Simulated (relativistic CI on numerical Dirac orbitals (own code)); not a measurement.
Rf100+: sensitivity of the levels to the model

Base calculation: Dirac-Coulomb-Breit CI, orbitals from a KLI potential per configuration, model QED, unscaled Slater integrals.

Configuration list (outside the closed core 1s2): 2s², 2s2p, 2p², 2p3s, 2p3p, 2s3s, 2s3p, 2s3d, 2s4s, 2s4p, 2s4d, 2s4f, 3s², 3s3p, 3p². Levels of other configurations are missing.

Variants: (1) non-relativistic limit; (2) only the first 3 configurations. Shifts of the energy above 2s² ¹S0, in eV, for the lowest level and the first level of each name with at least 55 % of one term (blank where a level changes its place among those of its configuration and J or its character, or is not in the variant):

| Level | Base | Δ(1) | Δ(2) |
| --- | --- | --- | --- |
| 2s² ¹S0 | 0.0 | 0.0 | 0.0 |
| 2s2p ³P°0 | 315.1 | -137.9 | +0.4 |
| 2s2p ³P°1 | 356.1 | -178.9 | +0.4 |
| 2p² ³P0 | 865.5 | -408.3 | +1.3 |
| 2s2p ³P°2 | 8008.0 | -7830.8 | -0.5 |
| 2s2p ¹P°1 | 8157.2 | -7815.7 | -0.3 |
| 2p² ³P1 | 8474.9 | -8017.6 | -0.2 |
| 2p² ¹D2 | 8487.2 |  | 0.0 |
| 2p² ³P2 | 16207.4 |  | -0.4 |
| 2p² ¹S0 | 16318.5 | -15681.8 | -0.3 |
| 2s3s ³S1 | 25621.2 | -5941.5 |  |
| 2s3s ¹S0 | 25689.8 | -5974.2 |  |
| 2s3p ³P°1 | 25755.3 |  |  |
| 2s3p ³P°0 | 25762.1 | -5992.5 |  |

At this charge energies of transitions that change n are usually good to better than 1 %, and those within a shell (Δn = 0) to a few per cent.

Ionisation energy from the two ground configurations alone: base 44278.8 eV. The NIST ASD value (theoretical) is 44300 eV.

LS names give the leading component of a level, which can be under half, so a name can repeat, a term be missing and a line seem to break the LS rules.

Cost: 3 timed runs behind this took 0.1 to 1.1 s of wall time each, on one thread (processor not recorded).
